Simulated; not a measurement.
Results of a calculation; reference values are marked as such.
Ra, configuration [Rn] 6d1 7s1 (not the ground configuration).

Code: a radial shooting solver on a logarithmic mesh with Libxc functionals. Model: scalar-relativistic Kohn-Sham, BLYP, spin-polarised, spherical densities, finite nucleus; open shells are filled with parallel spins first (spin-orbit coupling, left out, can overturn this in heavy ions); Fermi nuclear charge, rms radius 5.7211 fm.

Energy parts (eV):
part                       energy
total                  -679306.79
kinetic                 784503.67
electron-nucleus      -1707779.39
Hartree                 255868.50
exchange-correlation    -11899.57

Orbitals (lengths in bohr, moments of r in powers of bohr; <r^-3> diverges for s and p1/2):
orbital  occ.  eigenvalue (eV)  <r^-3>      <r^2>   <1/r>
1s up       1        -104128.4       -  0.0002963   113.5
1s down     1        -104128.4       -  0.0002963   113.5
2s up       1        -19138.37       -   0.004453   26.72
2s down     1        -19138.37       -   0.004453   26.72
2p up       3        -16135.27   39420   0.003896   22.83
2p down     3        -16135.27   39420   0.003896   22.83
3s up       1        -4746.796       -    0.02853   9.882
3s down     1        -4746.791       -    0.02853   9.882
3p up       3        -3902.680    9395    0.03012   8.774
3p down     3        -3902.675    9395    0.03012   8.774
3d up       5        -3117.424    1085    0.02501   8.181
3d down     5        -3117.417    1085    0.02501   8.181
4s up       1        -1163.600       -     0.1334   4.293
4s down     1        -1163.591       -     0.1334   4.293
4p up       3        -887.2687    2407     0.1544   3.815
4p down     3        -887.2595    2407     0.1544   3.815
4d up       5        -591.4340   250.5     0.1700   3.443
4d down     5        -591.4234   250.5     0.1700   3.443
4f up       7        -271.6635   54.33     0.1772   3.086
4f down     7        -271.6521   54.33     0.1772   3.086
5s up       1        -241.3690       -     0.5984   1.892
5s down     1        -241.3408       -     0.5983   1.892
5p up       3        -158.7802   527.5     0.7652   1.634
5p down     3        -158.7506   527.5     0.7652   1.634
5d up       5         -68.3641   42.33      1.130   1.322
5d down     5         -68.3286   42.34      1.130   1.322
6s up       1         -34.1991       -      3.150  0.7782
6s down     1         -34.0824       -      3.134  0.7798
6p up       3         -15.9516   73.45      5.057  0.6075
6p down     3         -15.7118   74.64      4.982  0.6116
6d up       1          -1.1717   1.593      24.53  0.2925
7s up       1          -3.2360       -      25.51  0.2623

The highest occupied level is 6d up at -1.172 eV. Summed over all electrons, <r^2> = 109.4 bohr^2, which gives a Langevin (diamagnetic) susceptibility term of -86.7 x 10^-6 cm^3/mol. Spin moment in Bohr magnetons: 2.

Run time: the calculation behind this took 0.35 s of wall time on one thread (processor not recorded).
